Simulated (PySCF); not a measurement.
Ru(PH3)2(CO)3, C3H6O3P2Ru (singlet state).
Bonds: Ru1–P2, Ru1–P6, Ru1–C10, Ru1–C12, Ru1–C14, C10–O11, C12–O13, C14–O15. Hydrogens: H3, H4, H5 on P2; H7, H8, H9 on P6.

Method: PySCF 2.14.0, PBE0-D3(BJ)/def2-SVP geometry optimisation, gas phase, def2 core potentials past Kr; density fitting, grid level 1; the optimiser is geomeTRIC in internal coordinates, started from a GFN2-xTB structure with every atom displaced at random (about 0.03 Å).

The end geometry, which sets the zero of energy:
```
atom  x, y, z in Å
Ru1    -0.0077   -0.0071    0.0023
P2     -0.0234    0.0168    2.3149
H3      0.6959    1.0289    3.0027
H4      0.4837   -1.1032    3.0239
H5     -1.2579    0.1468    3.0031
P6      0.0083   -0.0314   -2.3108
H7      0.6677   -1.0893   -2.9892
H8      0.6011    1.0518   -3.0103
H9     -1.2222   -0.0779   -3.0169
C10     1.9051    0.0004    0.0154
O11     3.0579    0.0063    0.0227
C12    -0.9518    1.6589   -0.0209
O13    -1.5086    2.6682   -0.0314
C14    -0.9570   -1.6707    0.0152
O15    -1.5239   -2.6744    0.0234
```

Problem. These geometries come from the run, each turned onto the end geometry. Order them by energy, lowest first.
A.
```
atom  x, y, z in Å
Ru1     0.0083   -0.0038    0.0236
P2      0.0054   -0.0090    2.3336
H3      0.7257    1.0003    3.0369
H4      0.5437   -1.1129    3.0543
H5     -1.2178    0.1175    3.0486
P6     -0.0013   -0.0130   -2.2973
H7      0.6527   -1.0621   -3.0029
H8      0.6014    1.0535   -3.0177
H9     -1.2377   -0.0555   -2.9976
C10     1.9241    0.0022    0.0639
O11     3.0747    0.0014    0.0804
C12    -0.9591    1.6466   -0.0955
O13    -1.5799    2.6093   -0.1917
C14    -1.0104   -1.6181    0.0082
O15    -1.5626   -2.6325   -0.0030
```
B.
```
atom  x, y, z in Å
Ru1     0.0633   -0.0702    0.0112
P2     -0.0357    0.0069    2.2588
H3      0.6300    0.9458    2.9901
H4      0.5155   -1.0554    3.0152
H5     -1.1990    0.1630    2.9667
P6     -0.0053   -0.0184   -2.2784
H7      0.6554   -1.0492   -3.0001
H8      0.6077    1.0042   -3.0522
H9     -1.1709   -0.0674   -2.9626
C10     1.9135    0.0044    0.0342
O11     3.0446    0.0060    0.0280
C12    -0.9245    1.6797    0.0010
O13    -1.5901    2.7091   -0.0434
C14    -1.0034   -1.6469    0.0367
O15    -1.5339   -2.6877    0.0385
```
C.
```
atom  x, y, z in Å
Ru1     0.0146   -0.0106    0.0060
P2     -0.0133    0.0146    2.3172
H3      0.6965    1.0370    3.0074
H4      0.5067   -1.0916    3.0400
H5     -1.2507    0.1383    3.0064
P6      0.0189   -0.0297   -2.3097
H7      0.6670   -1.0824   -3.0087
H8      0.6106    1.0522   -3.0127
H9     -1.2239   -0.0688   -2.9987
C10     1.9307   -0.0108    0.0237
O11     3.0838   -0.0063    0.0292
C12    -0.9561    1.6444   -0.0144
O13    -1.5698    2.6153   -0.0623
C14    -0.9872   -1.6388    0.0122
O15    -1.5605   -2.6390    0.0084
```

Solution. C (0.008 eV), A (0.037 eV), B (0.774 eV).

In the order of the answer:

```csv
step,E above end (eV),largest force (eV/Å),rms force component (eV/Å),rms distance from end (Å),rms bond change (Å),bond most changed (Å)
2,0.008,0.35,0.093,0.034,0.002,P2–H3 +0.004
1,0.037,0.49,0.168,0.070,0.004,Ru1–P6 +0.008
0,0.774,6.93,1.676,0.063,0.049,Ru1–C12 +0.094
```

What follows is the cost of the whole optimisation. Hardware: one thread, Arm Neoverse V1 (aarch64), no GPU, shared host with 32 logical CPUs at a one-minute load of 17. Cost: 3.7 min wall, 0.99 GiB resident at most.
